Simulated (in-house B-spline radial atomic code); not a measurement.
Response and correlation of Pa XXIV (Pa23+)

Closed shell [Xe] 4f14. Computed with an all-electron radial atomic-structure program (B-spline basis): Dirac-Hartree-Fock, relativistic RPA (time-dependent Dirac-Hartree-Fock) for the response and second-order many-body perturbation theory for correlation, no-pair Dirac-Coulomb Hamiltonian, finite nucleus.

Command:
```bash
python run_mb.py task.json out
```
Settings (nuclear radius in fm, box in bohr, cutoff in hartree):
```
basis_form          2
Z                   91
core_configuration  [Xe] 4f14
rms_radius          5.69952
mass_number         231
speed_of_light      137.036
box_radius          3.54
lmax                7
intervals           57
virtual_cutoff      207025.0
```

Run time, properties included: 21 s on 1 thread of Intel(R) Xeon(R) Platinum 8259CL CPU @ 2.50GHz, with other jobs on the host.

| multipole (bohr³, bohr⁵, bohr⁷) | uncoupled | coupled RPA |
| --- | --- | --- |
| dipole | 0.30607 | 0.26094 |
| quadrupole | 0.094687 | 0.098517 |
| octupole | 0.085404 | ? |

**Question.** What is the coupled octupole polarisability?

**Answer.** 0.098283 atomic units, +15 % against the uncoupled value.

**Question.** Which subshells carry the dipole polarisability?

**Answer.** 5p3/2 72.3 %, 5p1/2 19.4 %, 4f7/2 4.0 %.

**Question.** What does the dipole shielding factor come to?

**Answer.** The dipole shielding factor is 0.748, against the exact N/Z = 68/91 = 0.747 of the non-relativistic theorem.

Dipole polarisability at imaginary frequency:

```
u (Eh)  α(iu) (bohr³)
     0         0.2609
  5.88         0.1346
  17.6        0.04471
  35.3        0.01919
  58.8       0.009309
   118       0.003047
   235      0.0009175
   588      0.0001665
```

**Question.** What dispersion coefficients follow for two such ions (the dispersion part alone)?

**Answer.** C6 = (3/π)∫α(iu)²du = 0.3347 hartree·bohr⁶ and C8 = 0.7742 hartree·bohr⁸.

Lowest J = 1 odd-parity excitations:

```tsv
energy (eV)	oscillator strength	leading channel	weight
95.926	0.0104	5p3/2 → d3/2	0.928
119.06	2.35	5p3/2 → d5/2	0.866
167.07	3.07	5p1/2 → d3/2	0.971
231.28	0.936	5p3/2 → s1/2	0.999
291.65	0.229	5p1/2 → s1/2	0.996
325.37	0.000891	4f5/2 → d3/2	0.501
329.85	0.000229	5p3/2 → d3/2	0.936
330.26	0.891	4f5/2 → d3/2	0.488
```

Second-order correlation energy by the highest angular momentum of the excited pair (hartree): s -0.03702, p -0.2802, d -0.8759, f -1.363, g -1.371, h -0.4813, i -0.2232, k -0.1111.

**Question.** What is the second-order correlation energy at the partial-wave limit?

**Answer.** The listed waves sum to -4.7435 hartree; extrapolating the increments as (l + 1/2)⁻⁴ gives -4.9707 hartree, -1.99 eV per electron.
